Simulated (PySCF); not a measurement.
CH$_{3}$Cl$_{3}$Sn, singlet, neutral, held at the GFN2-xTB geometry of its anion, where the Sn–C and Sn–Cl bonds are much longer than in the relaxed neutral molecule (all electrons, no relativity).

Here is a job for PySCF.
```python
from pyscf import gto, scf, dft

mol = gto.M(
    atom='''
C    -2.80617644   -0.40162275    0.12082347
Sn   -0.24461394   -0.03500939    0.01053216
Cl    0.89982516   -1.44031537   -1.75298602
Cl    0.41061725    2.34994459   -0.51604998
Cl    0.94662883   -0.58659495    2.17185494
H    -2.94846383   -1.38425721    0.54586184
H    -3.19286124    0.38524350    0.75152957
H    -3.16113030   -0.33236290   -0.89686246
''',
    basis='sto-3g',
    verbose=4,
)

mf = dft.RKS(mol)
mf.xc = 'b3lyp'
mf.kernel()
```

Question: What does this run give for the number of basis functions, Mulliken (on the basis functions themselves) charges in atom order, dipole moment, total energy, nuclear repulsion energy?

Answer: 
The number of basis functions comes out as 62, the Mulliken (on the basis functions themselves) charges in atom order comes out as C1 -0.29, Sn2 0.99, Cl3 -0.33, Cl4 -0.33, Cl5 -0.33, H6 0.10, H7 0.10, H8 0.10 and the dipole moment is 4.68 D. The total energy is -7370.4559 Eh. The nuclear repulsion energy is 800.0881 Eh.
